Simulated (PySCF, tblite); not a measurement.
C4H8O3S.
Z-matrix (Å and degrees, GFN2-xTB geometry), rows numbered from 1:
```
C 
S   1  1.8560
O   2  1.4629  1  105.25
C   2  1.8732  1   94.31  3  -106.16
C   4  1.5151  2  106.70  1   151.26
C   5  1.5053  4  110.08  2    58.08
O   6  1.2030  5  124.38  4   -10.33
O   6  1.3339  5  112.62  4   170.19
H   1  1.0835  2  108.80  3   164.65
H   1  1.0838  2  109.63  3    42.67
H   1  1.0848  2  107.52  3   -76.32
H   4  1.0876  2  106.44  1   -88.95
H   4  1.0868  2  109.87  1    30.92
H   5  1.0908  4  113.13  2  -178.51
H   5  1.0955  4  108.76  2   -58.19
H   8  0.9705  6  110.54  5   177.04
```

The calculation used CAM-B3LYP/def2-SVPD in PySCF (dipole) on a GFN2-xTB geometry, gas phase.

Take the most abundant isotopes and a rigid rotor. The values belong to one conformer with, in the numbering `[CH3:1][S@:2](=[O:3])[CH2:4][CH2:5][C:6](=[O:7])[OH:8]`, C1–S2–C4–C5 151°, S2–C4–C5–C6 58°, C4–C5–C6–O7 -10°, C5–C6–O8–H 177°.

Give the principal moments of inertia and the rotational constants in MHz.

Ia = 126.20, Ib = 494.89, Ic = 516.63 u·Å²; 505379 MHz·u·Å²/I gives A = 4005, B = 1021, C = 978.2 MHz.

What kind of rotor is it?

A near-prolate asymmetric top. Ray's parameter κ = (2B − A − C)/(A − C) = -0.972; −1 is the prolate and +1 the oblate limit.

Is it planar, by Δ = Ic − Ia − Ib?

Not planar: Δ = Ic − Ia − Ib = -104.45 u·Å². For a rigid frame Δ = −2 Σ m c², so Σ m c² = 52.23 u·Å² lies off the ab plane: 6.25 from hydrogen and 45.98 from heavier atoms. The atom farthest from that plane is 1.51 Å away.

Give the coordinates in the principal-axis frame, origin at the centre of mass.

The sense of each axis is arbitrary; atoms in the order of the calculation.
```csv
atom,mass (u),a (Å),b (Å),c (Å)
C1,12.000,-2.941,-0.342,0.279
S2,31.972,-1.240,0.395,0.196
O3,15.995,-1.081,0.842,-1.187
C4,12.000,-0.367,-1.262,0.253
C5,12.000,0.942,-1.089,-0.491
C6,12.000,1.758,0.004,0.146
O7,15.995,1.344,0.758,0.987
O8,15.995,3.002,0.061,-0.332
H9,1.008,-3.024,-0.930,1.185
H10,1.008,-3.119,-0.948,-0.602
H11,1.008,-3.651,0.478,0.304
H12,1.008,-0.211,-1.492,1.304
H13,1.008,-0.984,-2.021,-0.220
H14,1.008,1.529,-2.007,-0.544
H15,1.008,0.726,-0.760,-1.513
H16,1.008,3.485,0.804,0.064
```

Which lines would a microwave search look for?

The dipole components are |μa| = 0.27 D, |μb| = 3.25 D, |μc| = 1.52 D. The squared components, which scale the intensities, stand as 0.01 : 1.00 : 0.22 (a : b : c). Some lines, for components of 0.1 D or more:

```csv
type,branch,"J(Ka,Kc)",MHz,lower level (cm⁻¹)
a,Q,"4(1,3) ← 4(1,4)",430,0.760
b,Q,"3(1,2) ← 3(0,3)",3136,0.400
b,Q,"4(1,3) ← 4(0,4)",3226,0.667
b,R,"4(0,4) ← 3(1,3)",5115,0.496
a,R,"4(0,4) ← 3(0,3)",7993,0.400
a,R,"5(2,4) ← 4(2,3)",9996,1.068
a,R,"5(3,2) ← 4(3,1)",9999,1.569
a,R,"5(1,4) ← 4(1,3)",10102,0.774
c,R,"3(2,1) ← 2(1,1)",14951,0.302
b,Q,"3(3,0) ← 3(2,1)",15023,0.801
c,R,"5(2,4) ← 4(1,4)",19227,0.760
c,Q,"4(4,1) ← 4(3,1)",21034,1.569
b,Q,"4(4,0) ← 4(3,1)",21034,1.569
b,R,"4(3,2) ← 3(2,1)",23022,0.801
c,R,"5(3,2) ← 4(2,2)",25018,1.068
c,Q,"5(5,1) ← 5(4,1)",27044,2.604
b,Q,"5(5,0) ← 5(4,1)",27044,2.604
c,R,"4(4,0) ← 3(3,0)",29033,1.302
b,R,"5(4,1) ← 4(3,2)",31032,1.569
c,R,"5(5,0) ← 4(4,0)",37042,2.271
b,R,"5(5,0) ← 4(4,1)",37042,2.271
```

Estimate the classical rotational partition function at 100 K, 200 K and 500 K.

Point group C1, symmetry number σ = 1; q = (√π/σ)·√((kT/h)³/(ABC)), k/h = 20836.6 MHz/K: 84300 at 100 K, 238000 at 200 K, 942000 at 500 K.

Its GFN2-xTB frequencies are all real (lowest 39 cm⁻¹). Zero-point vibration and centrifugal distortion are left out. A rigid rotor knows nothing of internal rotation, which can split or shift real lines.

The run took 62 s of wall time on one thread of an Arm Neoverse V1, shared host with 64 logical CPUs at a one-minute load of 36, and the process peaked at 1.1 GiB of memory. This is the CAM-B3LYP/def2-SVPD job that gave the dipole, with the excitations it also computed.
